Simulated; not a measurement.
Results of a calculation; reference values are marked as such.
Problem. All-electron atom: Am I in [Rn] 5f7 7s2. Level of theory: scalar-relativistic Kohn-Sham, LB94 model potential, spin-polarised, spherical densities, finite nucleus; open shells are filled with parallel spins first (spin-orbit coupling, left out, can overturn this in heavy ions); Fermi nuclear charge, rms radius 5.9048 fm (a radial shooting solver on a logarithmic mesh with Libxc functionals). Some entries of the table are withheld. Estimate them.

| orbital | occ. | eigenvalue (hartree) | <r> (bohr) | <1/r> (bohr^-1) |
|---|---|---|---|---|
| 1s down | 1 | -4622.402 | 0.01299 | 130.1 |
| 1s up | 1 | -4622.402 | 0.01299 | 130.1 |
| 2s down | 1 | -875.9890 | 0.05451 | 30.70 |
| 2s up | 1 | -875.9879 | 0.05451 | 30.70 |
| 2p down | 3 | -720.0363 | 0.05123 | 25.21 |
| 2p up | 3 | -720.0354 | 0.05123 | 25.21 |
| 3s up | 1 | -223.8273 | 0.1407 | 11.28 |
| 3s down | 1 | -223.8204 | 0.1407 | 11.28 |
| 3p up | 3 | -180.8686 | 0.1456 | 9.751 |
| 3p down | 3 | -180.8597 | 0.1456 | 9.752 |
| 3d up | 5 | -145.2560 | 0.1326 | 9.016 |
| 3d down | 5 | -145.2504 | 0.1326 | 9.017 |
| 4s up | 1 | -58.23236 | 0.3042 | 4.924 |
| 4s down | 1 | -58.21032 | 0.3043 | 4.922 |
| 4p up | 3 | -44.26143 | 0.3288 | 4.298 |
| 4p down | 3 | -44.24611 | 0.3289 | 4.296 |
| 4d up | 5 | -30.75130 | 0.3403 | 3.888 |
| 4d down | 5 | -30.73840 | 0.3404 | 3.886 |
| 4f up | 7 | -16.65661 | 0.3329 | 3.557 |
| 4f down | 7 | -16.64048 | 0.3331 | 3.555 |
| 5s down | 1 | -13.19986 | 0.6235 | 2.267 |
| 5s up | 1 | -13.19646 | 0.6244 | 2.264 |
| 5p up | 3 | -8.76970 | 0.7060 | 1.935 |
| 5p down | 3 | -8.75704 | 0.7041 | 1.941 |
| 5d up | 5 | -4.30161 | 0.8247 | 1.609 |
| 5d down | 5 | -4.26455 | 0.8201 | 1.620 |
| 6s up | 1 | -2.09943 | 1.376 | (1) |
| 6s down | 1 | -1.99557 | 1.378 | (2) |
| 6p up | 3 | -1.05272 | (3) | (4) |
| 6p down | 3 | -0.95757 | (5) | (6) |
| 5f up | 7 | -0.31179 | 1.315 | 1.027 |
| 7s up | 1 | -0.27764 | 3.715 | 0.3394 |
| 7s down | 1 | -0.24546 | 3.897 | 0.3232 |
| 5f down | 0 | -0.23337 | 1.323 | 1.033 |

Solution. 
(1) 6s up <1/r> (bohr^-1): 0.9629
(2) 6s down <1/r> (bohr^-1): 0.9633
(3) 6p up <r> (bohr): 1.724
(4) 6p up <1/r> (bohr^-1): 0.7503
(5) 6p down <r> (bohr): 1.746
(6) 6p down <1/r> (bohr^-1): 0.7408

Cost: the calculation behind this took 2 s (wall time) on one thread (processor not recorded).
